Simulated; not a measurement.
Single points on (Me2Ga-mu-SMe)2 (C₆H₁₈Ga₂S₂).

```yaml
crystal:
  periodic: [false, false, false]
  atoms:
    - {symbol: Ga, position_ang: [-0.894735, 0.369006, -1.339851]}
    - {symbol: C, position_ang: [-2.500701, -0.746377, -1.673076]}
    - {symbol: C, position_ang: [-0.214580, 1.892365, -2.412633]}
    - {symbol: S, position_ang: [-1.011001, 1.080554, 0.983901]}
    - {symbol: C, position_ang: [-0.262684, 2.756893, 0.946298]}
    - {symbol: Ga, position_ang: [0.907209, -0.375078, 1.331467]}
    - {symbol: C, position_ang: [0.270602, -1.890012, 2.442014]}
    - {symbol: C, position_ang: [2.503459, 0.769054, 1.608649]}
    - {symbol: S, position_ang: [0.993469, -1.121295, -0.981545]}
    - {symbol: C, position_ang: [0.206274, -2.778747, -0.911281]}
    - {symbol: H, position_ang: [-3.377476, -0.092266, -1.858450]}
    - {symbol: H, position_ang: [-2.362761, -1.394257, -2.563445]}
    - {symbol: H, position_ang: [-2.738705, -1.393435, -0.805183]}
    - {symbol: H, position_ang: [0.799258, 2.202040, -2.089274]}
    - {symbol: H, position_ang: [-0.154686, 1.599092, -3.480812]}
    - {symbol: H, position_ang: [-0.887993, 2.770864, -2.336291]}
    - {symbol: H, position_ang: [-0.018058, 3.056286, 1.982723]}
    - {symbol: H, position_ang: [0.654979, 2.783148, 0.331079]}
    - {symbol: H, position_ang: [-1.004141, 3.463973, 0.529217]}
    - {symbol: H, position_ang: [0.963435, -2.754123, 2.380760]}
    - {symbol: H, position_ang: [0.210211, -1.574363, 3.503537]}
    - {symbol: H, position_ang: [-0.737678, -2.229840, 2.132350]}
    - {symbol: H, position_ang: [2.385452, 1.418396, 2.500256]}
    - {symbol: H, position_ang: [3.396596, 0.130510, 1.766125]}
    - {symbol: H, position_ang: [2.700803, 1.416043, 0.730730]}
    - {symbol: H, position_ang: [0.926112, -3.491950, -0.467711]}
    - {symbol: H, position_ang: [-0.718873, -2.768401, -0.306689]}
    - {symbol: H, position_ang: [-0.033776, -3.098080, -1.942855]}
basis:
  gaussian: {orbitals: def2-TZVP, initial_orbitals: start.molden}
hamiltonian: {xc: pbe0, dispersion: d4}
scf: {omitted_lower_state_checks: [starts]}
output: {orbitals: {seedname: orbitals}}
```

The file start.molden holds the orbitals of an earlier run on this structure, at another level or in another basis.

```sh
$ dft run in.yaml --threads 4 --pin off --events-out ev --progress --plain --max-ram 6963MiB
```

Output, abridged:

```
Functional definition: PBE0
  name "PBE0"
  cite "Adamo & Barone, J. Chem. Phys. 110, 6158 (1999) doi:10.1063/1.478522"
  cite "Perdew, Burke & Ernzerhof, Phys. Rev. Lett. 77, 3865 (1996) doi:10.1103/PhysRevLett.77.3865"
  parent pbe
  parameter a = 0.25
  parameter kappa = 0.804
  parameter beta = 0.06672455060314922
  exchange = (1 - a)*pbe_x(kappa = kappa, mu = beta*pi^2/3) + a*exact_x
  correlation = pbe_c(beta = beta)
these checks for a lower state are left out or cut short: starts
3240 factors; their error is unknown
mean field evaluation 1: about -132914.0643 eV, gradient 2.1e2 eV
mean field evaluation 2: about -132919.6149 eV, gradient 6.9e0 eV
mean field evaluation 4: about -132920.1317 eV, gradient 5.6e-1 eV
mean field evaluation 8: about -132920.1322 eV, gradient 1.3e-5 eV
mean field -132920.13221069 eV, -4884.7247622412 hartree, gradient 1.3e-5 eV, S^2 0.000000; 0 other end points of the search recorded, 0 dependent functions left out
reference -132920.13225984 eV, -4884.7247640474 hartree; 74, 74 occupied and 390, 390 virtual orbitals, 3240 factors
Total energy: -132921.01778455 eV, -4884.7573064804 hartree
Checks for a lower state left out: starts
```

Hardware: 4 threads of Arm Neoverse V1 on a shared host. Wall time 44 s, peak host memory 3.4 GiB.

As the first input, with `gaussian: {orbitals: def2-SVP, initial_orbitals: start.molden}`, `hamiltonian: {xc: pbe, dispersion: d4}` (abridged; 8.5 s):

```
Functional definition: PBE
mean field -132886.60056162 eV, -4883.4924968665 hartree, gradient 5.7e-6 eV, S^2 0.000000
Total energy: -132887.60597207 eV, -4883.5294450192 hartree
Checks for a lower state left out: starts
```

The first input with `gaussian: {orbitals: def2-SVP, initial_orbitals: start.molden}` (abridged; 14 s):

```
Functional definition: PBE0
mean field -132892.30773112 eV, -4883.7022314773 hartree, gradient 4.3e-5 eV, S^2 0.000000
Total energy: -132893.19329949 eV, -4883.7347755144 hartree
Checks for a lower state left out: starts
```

The first input with `gaussian: {orbitals: def2-SVP, initial_orbitals: start.molden}`, `correlation: {method: mp2}` and without the key `hamiltonian` (abridged; 17 s):

```
Functional definition: HF
mean field -132749.20743023 eV, -4878.4433924162 hartree, gradient 1.9e-6 eV, S^2 0.000000
34 core orbitals not correlated: weight in the atoms' cores, before any rotation towards them, 1.000 or more for the frozen orbitals, at most 0.000 for the correlated occupied ones
second order -43.37827066 eV of doubles, -0.00000000 eV of singles
Total energy: -132792.58570088 eV, -4880.0375144601 hartree
Checks for a lower state left out: starts
```

Geometry: PBE-D4/def2-SVP.

Correlated methods freeze 34 core orbitals; core or outer-core shells of Ga are correlated, in sets that lack core-valence functions.
